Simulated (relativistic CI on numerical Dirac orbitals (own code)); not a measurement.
**Slater and spin-orbit integrals, Md⁹⁶⁺**

Computed by Dirac-Coulomb-Breit CI, separate exchange-only KLI orbitals for each configuration, QED by a radiative potential, unscaled Slater integrals (own radial code, finite nucleus).

Slater integrals F^k, G^k are unscaled and averaged over j, outside the closed core 1s2; ζ comes from projecting the Hamiltonian with its Breit term on Σ l·s of the shell.

- 2s2.2p: ζ(2p) = 3.5256e+07 cm⁻¹; <r>(2p) = 0.04451, <r^2>(2p) = 0.002466 (bohr units).
- 2s.2p2: F^2(2p,2p) = 2.0344e+06, G^1(2s,2p) = 2.2937e+06, ζ(2p) = 3.5238e+07 cm⁻¹; <r>(2s) = 0.04719, <r^2>(2s) = 0.002705, <r>(2p) = 0.04452, <r^2>(2p) = 0.002467 (bohr units).
- 2p3: F^2(2p,2p) = 2.0331e+06, ζ(2p) = 3.5222e+07 cm⁻¹; <r>(2p) = 0.04455, <r^2>(2p) = 0.002471 (bohr units).

Averages of the first 10 configurations, taken without configuration mixing, which lowers the lowest level and can move excited configurations by several eV; other configurations of the list can lie among them:

| Configuration | Parity | States | Average energy above the lowest level (eV) |
| --- | --- | --- | --- |
| 2s2.2p | odd | 6 | 4372.6 |
| 2s.2p2 | even | 30 | 9164.1 |
| 2p3 | odd | 20 | 14053.1 |
| 2s2.3s | even | 2 | 23070.7 |
| 2s2.3p | odd | 6 | 24509.2 |
| 2s2.3d | even | 10 | 25496.1 |
| 2p2.3s | even | 30 | 32670.4 |
| 2p2.3p | odd | 90 | 34085.3 |
| 2p2.3d | even | 150 | 35074.7 |
| 2s.2p.3s | odd | 24 | 27821.6 |

Cost: the run behind this needed 0.55 s on one thread (processor not recorded).
